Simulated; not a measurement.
`C[O][Zn][O][SiH3]` + `C/N=C\N` → `C/N=C/N[SiH3]` + `C[O][Zn][OH]`  (ligand exchange at the Si–O bond)

Program: an electronic-structure code. Geometries: PBE0-D4/def2-TZVP. ΔE: electronic, gas phase. CBS: MP2 limit from def2 TZ/QZ plus the TZ coupled-cluster correction, frozen cores. Double bonds are as drawn, so ΔE can hold a change between cis and trans. Functionals use def2-TZVPP. B3LYP here is the variant with VWN-RPA as its local correlation; programs differ in this. Scalar relativity is left out up to krypton. Each species was taken in one conformer, which may not be the lowest.

| level | ΔE (kJ/mol) | difference from CCSD(T)/CBS |
| --- | --- | --- |
| r2SCAN-D4 | 43.7 | -0.3 |
| B3LYP-D4 | 42.5 | -1.5 |
| ωB97M-V | 42.6 | -1.4 |
| B2PLYP | 46.0 | 2.0 |
| PBE | 35.5 | -8.5 |
| r2SCAN | 44.5 | 0.5 |
| PBE0 | 41.7 | -2.3 |
| B3LYP | 46.0 | 2.0 |
| HF/def2-TZVPP | 62.5 | 18.5 |
| MP2/def2-TZVPP | 43.3 | -0.7 |
| SCS-MP2/def2-TZVPP | 46.8 | 2.8 |
| CCSD(T)/def2-TZVPP | 44.9 | 0.9 |
| MP2/def2-QZVPP | 43.0 | -1.0 |
| HF/CBS(def2) | 63.5 | 19.5 |
| MP2/CBS(def2) | 42.3 | -1.7 |
| CCSD/CBS(def2) | 46.6 | 2.6 |
| CCSD(T)/CBS | 44.0 | 0 |

Largest T1 diagnostic among the species: 0.017.

The D4 term adds −3.5 kJ/mol with B3LYP and −2.1 kJ/mol with PBE0; it sums over pairs of atoms, weighted by their polarisabilities, and B3LYP, whose exchange is more repulsive, gets the larger term. From PBE to PBE0 (25 % exact exchange), in def2-TZVPP and without D4, ΔE moves by +6.2 kJ/mol.

Wall times of runs on species here (8 to 13 atoms): PBE0-D4/def2-TZVPP single point (4 runs), 2.1 to 3.2 s each on 2 to 4 threads, plus one NVIDIA H100 GPU for one of the runs; CCSD(T)/def2-TZVPP single point (2 runs), 33 s to 3.7 min each on 2 to 4 threads. They ran on various AMD EPYC, Arm Neoverse and Intel Xeon processors. The hosts and some GPUs were shared with other jobs. The program was a development build.
